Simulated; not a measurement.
The numbers below are computed, except where a source is named.
All-electron atom: Fm51+ in [Kr] 4d10 4f3 (the NIST ground configuration). Code: a radial shooting solver on a logarithmic mesh with Libxc functionals. Model: Dirac Kohn-Sham, BLYP, spin-unpolarised, spherical densities, finite nucleus; open shells fill j = l - 1/2 first; Fermi nuclear charge, rms radius 5.89 fm (estimated from 0.836 A^(1/3) + 0.57 fm).

Unscreened Slater integrals over Kohn-Sham orbitals (hartree). Large and small components are both included. Empty in this configuration: 4f7/2.

F0(4f5/2,4f5/2): 3.4364
F2(4f5/2,4f5/2): 1.8443
F4(4f5/2,4f5/2): 1.2102
F0(4f5/2,4d5/2): 3.2153
F2(4f5/2,4d5/2): 1.5821
F4(4f5/2,4d5/2): 1.0207
G1(4f5/2,4d5/2): 1.5367
G3(4f5/2,4d5/2): 1.0796
G5(4f5/2,4d5/2): 0.79907
F0(4f5/2,4d3/2): 3.2694
F2(4f5/2,4d3/2): 1.6211
G1(4f5/2,4d3/2): 1.6376
G3(4f5/2,4d3/2): 1.1389
F0(4f5/2,4p3/2): 3.1907
F2(4f5/2,4p3/2): 1.5772
G2(4f5/2,4p3/2): 1.1739
G4(4f5/2,4p3/2): 0.87653
F0(4f5/2,4f7/2): 3.4121
F2(4f5/2,4f7/2): 1.8351
F4(4f5/2,4f7/2): 1.2051
G2(4f5/2,4f7/2): 1.8089
G4(4f5/2,4f7/2): 1.1886
G6(4f5/2,4f7/2): 0.87245
F0(4d5/2,4d5/2): 3.0909
F2(4d5/2,4d5/2): 1.5680
F4(4d5/2,4d5/2): 1.0670
F0(4d5/2,4d3/2): 3.1363
F2(4d5/2,4d3/2): 1.5848
G2(4d5/2,4d3/2): 1.5678
G4(4d5/2,4d3/2): 1.0676
F0(4d5/2,4p3/2): 3.0680
F2(4d5/2,4p3/2): 1.5594
G1(4d5/2,4p3/2): 1.9179
G3(4d5/2,4p3/2): 1.2329
F0(4d5/2,4f7/2): 3.1959
F2(4d5/2,4f7/2): 1.5841
F4(4d5/2,4f7/2): 1.0258
G1(4d5/2,4f7/2): 1.5607
G3(4d5/2,4f7/2): 1.0960
G5(4d5/2,4f7/2): 0.81118
F0(4d3/2,4d3/2): 3.1847
F2(4d3/2,4d3/2): 1.6071
F0(4d3/2,4p3/2): 3.1116
F2(4d3/2,4p3/2): 1.5713
G1(4d3/2,4p3/2): 1.8924
G3(4d3/2,4p3/2): 1.2223
F0(4d3/2,4f7/2): 3.2488
F2(4d3/2,4f7/2): 1.6218
G3(4d3/2,4f7/2): 1.1380
G5(4d3/2,4f7/2): 0.83845
F0(4p3/2,4p3/2): 3.0556
F2(4p3/2,4p3/2): 1.5773
F0(4p3/2,4f7/2): 3.1722
F2(4p3/2,4f7/2): 1.5803
G2(4p3/2,4f7/2): 1.1914
G4(4p3/2,4f7/2): 0.88861
F0(4f7/2,4f7/2): 3.3885
F2(4f7/2,4f7/2): 1.8269
F4(4f7/2,4f7/2): 1.2008
F6(4f7/2,4f7/2): 0.88149

The calculation behind this took 0.1 s (wall time) on one thread (processor not recorded).
